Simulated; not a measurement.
The numbers below are computed, except where a source is named.
Species: Tm II. Configuration: [Xe] 4f14 (not the ground configuration). Code: a radial shooting solver on a logarithmic mesh with Libxc functionals. Model: scalar-relativistic Kohn-Sham, B86b exchange with PBE correlation, spin-unpolarised, spherical densities, finite nucleus; Fermi nuclear charge, rms radius 5.2256 fm.

Local quantities along the radius. ELF = 1/(1 + alpha^2) is the electron localisation function; alpha = (tau - tau_W)/tau_unif compares the Pauli kinetic energy density with that of the uniform gas; r v_xc is r times the local exchange-correlation potential (hartree bohr); -r V(r) is the screened charge that the Kohn-Sham potential presents (atomic units); 4 pi r^2 rho is in e/bohr. tau is taken from the large components.

r (bohr)     ELF    alpha   r v_xc  -r V(r)  4 pi r^2 rho
0.000728   0.999  0.02315  -0.1177    68.77         3.395
0.0009632  0.999  0.02356  -0.1279    68.66         5.335
0.001274   0.999  0.02454  -0.1428    68.53         8.292
0.001686   0.999  0.02631  -0.1636    68.35         12.71
0.002231   0.999  0.02923  -0.1910    68.12         19.11
0.002952   0.999  0.03395  -0.2257    67.82         28.04
0.003906   0.998  0.04166  -0.2676    67.42         39.84
0.005168   0.997  0.05479  -0.3160    66.91         54.25
0.006838   0.994  0.07854  -0.3690    66.24         69.89
0.009048   0.985   0.1252  -0.4227    65.38         83.87
0.01197    0.952   0.2255  -0.4710    64.29         92.22
0.01584    0.829   0.4546  -0.5080    62.91         92.10
0.02096    0.539   0.9256  -0.5321    61.20         85.77
0.02773    0.335    1.409  -0.5534    59.09         82.74
0.03669    0.420    1.176  -0.6365    56.57         93.65
0.04855    0.663   0.7122  -0.7845    53.58         115.1
0.06423    0.738   0.5951  -0.8865    50.04         124.4
0.08499    0.538   0.9267  -0.9026    45.94         108.4
0.1125     0.342    1.388  -0.9062    41.33         94.56
0.1488     0.573   0.8637   -1.103    36.41         107.1
0.1969     0.732   0.6048   -1.230    31.20         106.2
0.2605     0.431    1.149   -1.117    25.84         68.86
0.3447     0.294    1.549   -1.091    20.53         52.67
0.456      0.675   0.6946   -1.381    15.54         62.75
0.6034     0.658   0.7209   -1.394    11.08         49.82
0.7983     0.392    1.246   -1.212    7.611         26.59
1.056      0.382    1.272   -1.141    5.173         15.64
1.398      0.554   0.8964   -1.126    3.544         10.03
1.849      0.468    1.066  -0.9674    2.502         4.749
2.447      0.155    2.333  -0.7236    1.896         1.495
3.237      0.016    7.879  -0.5333    1.588        0.3494
4.284      0.002    22.77  -0.4037    1.421       0.08336

On this mesh the ELF has minima near r = 0.028, 0.11, 0.30, 0.92 bohr, which separate the shells, and maxima near 0.064 (0.74), 0.20 (0.73), 0.53 (0.71), 1.4 (0.55).

Run time: the run behind this took 0.24 s (wall time) on one thread of Arm Neoverse V2. The host was shared with other jobs, which can slow a run.
